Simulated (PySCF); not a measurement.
Species: CH6B3N3O.
Atom-mapped SMILES: `[O:1]=[CH:2][N:3]1[BH:4][NH:5][BH:6][NH:7][BH:8]1` (hydrogens: H9 on C2; H10 on B4; H11 on N5; H12 on B6; H13 on N7; H14 on B8)

Computed with PySCF 2.14.0, PBE0-D3(BJ)/def2-SVP geometry optimisation, gas phase.

**Question.** Give the optimised bond lengths and angles.

**Answer.** 
```csv
bond,length (Å),order
O1=C2,1.198,double
C2–N3,1.402,single
N3–B4,1.455,single
"B4–N5, N7–B8",1.418,single
"N5–B6, B6–N7",1.428,single
N3–B8,1.445,single
C2–H9,1.115,single
"B4–H10, B8–H14",1.204,single
"N5–H11, N7–H13",1.012,single
B6–H12,1.207,single
```

Bonds in one row agree within 0.01 Å and their mean is given. Orders are formal, as drawn. A selection of angles:
```csv
angle,degrees
O1–C2–N3,125.5
O1–C2–H9,122.6
N3–C2–H9,111.9
C2–N3–B4,120.5
C2–N3–B8,118.6
B4–N3–B8,120.8
N3–B4–N5,117.2
N3–B4–H10,120.9
N5–B4–H10,121.9
B4–N5–B6,123.8
B4–N5–H11,117.8
B6–N5–H11,118.5
N5–B6–N7,117.0
N5–B6–H12,121.6
B6–N7–H13,118.7
N3–B8–H14,119.9
H13–N7–B8,118.5
```

Torsions: O1–C2–N3–B4 -1° (synperiplanar); C2–N3–B4–N5 179° (antiperiplanar); N3–B4–N5–B6 0° (synperiplanar); B4–N5–B6–N7 0° (synperiplanar); N5–B6–N7–B8 0° (synperiplanar); B6–N7–B8–N3 0° (synperiplanar); C2–N3–B8–N7 -179° (antiperiplanar).

The B–N distances run from 1.417 Å (N7–B8, drawn single) to 1.455 Å (N3–B4, drawn single), a spread of 0.038 Å. The 6-membered ring N3–B4–N5–B6–N7–B8 has internal angles of 117.0° to 123.8°; it is planar, 0.00 Å rms from its mean plane, widest ring torsion 0°. N5 (boron-bound nitrogen) is planar (angles 123.8°, 118.5° and 117.8°, sum 360.0°, 0.00 Å off the plane of its three neighbours). Of the pairs four or more bonds apart, H9···H14 is among the closest relative to their van der Waals radii: 2.26 Å, 94 % of the sum of Bondi's values. B6 (three-coordinate boron) is planar (angles 121.6°, 121.4° and 117.0°, sum 360.0°, 0.00 Å off the plane of its three neighbours). The 8 heavy atoms lie in one plane (0.008 Å rms). B4 (three-coordinate boron) is planar (angles 121.9°, 120.9° and 117.2°, sum 360.0°, 0.00 Å off the plane of its three neighbours).

Point group: Cs (tolerance 0.08 Å). PBE0-D3(BJ)/def2-SVP frequencies: not computed here. One conformer, not necessarily the lowest.

On one thread, Intel Xeon at 2.50 GHz (x86_64), shared host with 64 logical CPUs at a one-minute load of 63, this took 4.0 min of wall time and 0.63 GiB of memory at its peak. This is the geometry optimisation.
